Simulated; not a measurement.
U, configuration [Rn] 5f3 6d1 7s2 (the NIST ground configuration).

Calculated with a radial shooting solver on a logarithmic mesh with Libxc functionals: scalar-relativistic Kohn-Sham, LDA (Slater exchange, Perdew-Wang correlation), spin-unpolarised, spherical densities, finite nucleus; Fermi nuclear charge, rms radius 5.8571 fm.

Energy parts (eV):
total: -760490.45
kinetic: 892807.94
electron-nucleus: -1924103.84
Hartree: 283263.93
exchange-correlation: -12458.48

Orbitals (lengths in bohr, moments of r in powers of bohr; r(90%) holds 90 % of the orbital's charge):
\begin{tabular}{lrrr}
orbital & occ. & eigenvalue (eV) & r(90%) \\ \hline
1s & 2 & -115834.1 & 0.0253 \\
2s & 2 & -21662.60 & 0.0896 \\
2p & 6 & -18019.55 & 0.0874 \\
3s & 2 & -5469.603 & 0.217 \\
3p & 6 & -4457.684 & 0.228 \\
3d & 10 & -3574.732 & 0.214 \\
4s & 2 & -1392.842 & 0.458 \\
4p & 6 & -1061.995 & 0.498 \\
4d & 10 & -727.7244 & 0.530 \\
4f & 14 & -373.1489 & 0.550 \\
5s & 2 & -309.8730 & 0.941 \\
5p & 6 & -207.2058 & 1.07 \\
5d & 10 & -99.0318 & 1.29 \\
5f & 3 & -3.5030 & 2.47 \\
6s & 2 & -47.9951 & 2.09 \\
6p & 6 & -23.3841 & 2.63 \\
6d & 1 & -2.4768 & 5.19 \\
7s & 2 & -4.3910 & 5.91 \\
7p & 0 & -1.2261 & 8.92 \\
\end{tabular}

The highest occupied level is 6d at -2.477 eV. For comparison, the ionisation energy in NIST's Atomic Spectra Database is 6.194 eV (measured). In exact Kohn-Sham theory the highest level is minus the ionisation energy, but local and semilocal functionals leave it too shallow, through self-interaction and a potential that decays too fast; potentials with the right tail come closer. The electron density at the nucleus is 6.736e+06 e/bohr^3 (large components only). Summed over all electrons, <r^2> = 104.1 bohr^2, which gives a Langevin (diamagnetic) susceptibility term of -82.4 x 10^-6 cm^3/mol. The density falls to 0.001 e/bohr^3 at r = 5.36 bohr.

Beside tabulated values, note that spin-unpolarised runs miss the spin-polarisation part of the exchange energy of open shells, and scalar-relativistic runs lack spin-orbit coupling.

Run time: the run behind this took 0.24 s (wall time) on one thread (processor not recorded).
